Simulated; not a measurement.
A set of 12 reactions (group exchange), with CCSD(T)/CBS values in kJ/mol:

```json
{"reaction": "`NCB1C=N1` + `O=C[SeH]` → `NCC(=O)[SeH]` + `B1C=N1`", "ΔE": "-7.1"}
{"reaction": "`COC[SeH]` + `COC=O` → `COCCOC=O` + H₂Se", "ΔE": "-10.9"}
{"reaction": "`C#CC[SiH2]C` + `BOCO` → `BOC[SiH2]C` + `C#CCO`", "ΔE": "59.7"}
{"reaction": "`OCCCCl` + GeH₄ → `OC[CH2][GeH3]` + `CCl`", "ΔE": "-16.4"}
{"reaction": "`ClB(Cl)[SeH]` + SiH₄ → `[SiH3]B(Cl)[SeH]` + HCl", "ΔE": "83.2"}
{"reaction": "`BC(C)(F)[SiH3]` + `C#N` → `BC(C)([SiH3])C#N` + H–F", "ΔE": "-100.2"}
{"reaction": "`N=CC[SiH2][SiH3]` + `O[SiH3]` → `O[SiH2][SiH3]` + `N=CC[SiH3]`", "ΔE": "8.4"}
{"reaction": "`N=CB(F)S` + `[OH][GaH2]` → `N=[CH][GaH][OH]` + `FBS`", "ΔE": "21.4"}
{"reaction": "`N=CB(F)S` + `CN[SiH2][SiH3]` → `FB(S)[SiH2][SiH3]` + `CNC=N`", "ΔE": "46.2"}
{"reaction": "`COC(=O)CCO` + CH₄ → `CCCC(=O)OC` + H₂O", "ΔE": "-30.8"}
{"reaction": "`CCCBS` + `[AlH3]` → `CCC[BH][AlH2]` + H₂S", "ΔE": "126.6"}
{"reaction": "`CC([SiH3])[TeH]` + `FC[SiH3]` → `FC([SiH3])[TeH]` + `CC[SiH3]`", "ΔE": "3.9"}
```

Gas-phase electronic energies from the program, PBE0-D4/def2-TZVP geometries. CCSD(T)/CBS adds triple-zeta CCSD(T) − MP2 to the extrapolated MP2 energy (def2 sets, frozen cores). This one scheme is used for every species. DFT in def2-TZVPP. B3LYP here is the variant with VWN-RPA as its local correlation; programs differ in this. Elements past krypton have def2 core potentials. For Ga, Ge, Se, Te outer-core shells are correlated without core-valence functions, which leaves a few kJ/mol of doubt a bond. Scalar relativity is left out up to krypton. Each species was taken in one conformer, which may not be the lowest.

Task: Give the mean, mean absolute and largest difference (level minus CCSD(T)/CBS, kJ/mol) for: PBE-D4, r2SCAN-D4, PBE0-D4, B3LYP-D4, ωB97X-V, B2PLYP, PBE, HF/def2-TZVPP, MP2/def2-TZVPP, SCS-MP2/def2-TZVPP, CCSD/def2-TZVPP, MP2/def2-QZVPP, HF/CBS(def2), CCSD/CBS(def2). (An estimate is asked.)

Result: The calculation gave: 
| level | mean | mean absolute | largest |
| --- | --- | --- | --- |
| PBE-D4 | 0.1 | 7.8 | -27.2 |
| r2SCAN-D4 | 2.0 | 6.6 | -17.4 |
| PBE0-D4 | 0.0 | 4.8 | -20.7 |
| B3LYP-D4 | 2.2 | 5.1 | 13.5 |
| ωB97X-V | 1.6 | 4.9 | 13.7 |
| B2PLYP | 2.6 | 4.7 | 10.6 |
| PBE | 0.5 | 9.2 | -27.9 |
| HF/def2-TZVPP | 3.8 | 5.7 | 13.4 |
| MP2/def2-TZVPP | 1.5 | 4.6 | -16.4 |
| SCS-MP2/def2-TZVPP | 2.4 | 3.4 | 10.3 |
| CCSD/def2-TZVPP | 1.1 | 2.0 | 4.2 |
| MP2/def2-QZVPP | 0.8 | 5.0 | -17.6 |
| HF/CBS(def2) | 3.6 | 5.7 | 13.0 |
| CCSD/CBS(def2) | 0.0 | 1.0 | 3.1 |

The largest T1 diagnostic in the set is 0.015, for `COC=O` (customary mark 0.02).

CCSD(T)/CBS is a level of theory with its own doubt, and the functionals carry their triple-zeta basis error, so these figures describe this set and don't rank the functionals.

Wall-clock times of runs on species here (2 to 17 atoms): PBE-D4/def2-TZVPP single point (47 runs), 0.2 to 6.5 s each on 2 to 4 threads, plus one NVIDIA H100 GPU for 3 of the runs; B3LYP-D4/def2-TZVPP single point (47 runs), 0.25 to 11 s each on 2 to 4 threads, plus one NVIDIA H100 GPU for 3 of the runs; wB97X-V/def2-TZVPP single point (47 runs), 0.4 to 16 s each on 2 to 4 threads, plus one NVIDIA H100 GPU for 3 of the runs; CCSD(T)/def2-QZVPP single point (15 runs), 0.75 s to 6 min each on 2 threads, plus one NVIDIA H100 GPU for 2 of the runs; MP2/def2-QZVPP single point (32 runs), 4.3 to 55 s each on 2 to 4 threads, plus one NVIDIA H100 GPU for 3 of the runs; PBE0-D4/def2-TZVP vibrational analysis (35 runs), 0.8 s to 6.5 min each on 2 to 4 threads. They ran on various AMD EPYC, Arm Neoverse and Intel Xeon processors (where recorded). Some hosts and some GPUs were shared, so the times are rough. The program was a development build.
